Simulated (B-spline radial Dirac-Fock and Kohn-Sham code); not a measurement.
## Scattering functions of At⁸⁺

System: the At⁸⁺ ion in the configuration 1s2 2s2 2p6 3s2 3p6 3d10 4s2 4p6 4d10 4f14 5s2 5p6 5d9.

Model: configuration-average Dirac-Fock orbitals. Program: a radial B-spline solver. f₀ is the Fourier transform of the spherical electron density, S the Waller-Hartree incoherent function, and s = sin θ/λ. The electron scattering factor follows from the Mott-Bethe formula f_e = 0.023934 Å⁻¹·(Z − f₀)/s².

```
s (Å⁻¹)      f₀       S  f_e (Å)
      0  77.000   0.000        –
   0.05  76.547   0.408   80.921
    0.1  75.227   1.560   23.390
   0.15  73.147   3.262   12.609
    0.2  70.463   5.282    8.698
   0.25  67.360   7.420    6.755
    0.3  64.024   9.550    5.578
   0.35  60.621  11.622    4.763
    0.4  57.283  13.634    4.146
   0.45  54.106  15.600    3.651
    0.5  51.143  17.531    3.241
    0.6  45.933  21.272    2.597
    0.7  41.600  24.767    2.120
    0.8  37.941  27.913    1.760
    0.9  34.753  30.680    1.485
      1  31.896  33.109    1.271
    1.1  29.299  35.277    1.102
    1.2  26.935  37.255    0.965
    1.4  22.907  40.837    0.758
    1.6  19.812  44.066    0.609
    1.8  17.548  47.017    0.498
      2  15.913  49.716    0.413
    2.5  13.227  55.319    0.275
      3  11.088  59.342    0.197
    3.5   9.115  62.231    0.148
      4   7.496  64.430    0.116
      5   5.544  67.639    0.076
      6   4.635  69.866    0.053
```

f₀ starts at the number of electrons, 77, and has fallen to half at s ≈ 0.78 Å⁻¹. The sum of ⟨r²⟩ over the electrons is 24.74 bohr². For an ion f_e diverges as s goes to zero, because of the net charge.

Values without a named source are computed, but for edge energies of neutral atoms, which are taken from tables.
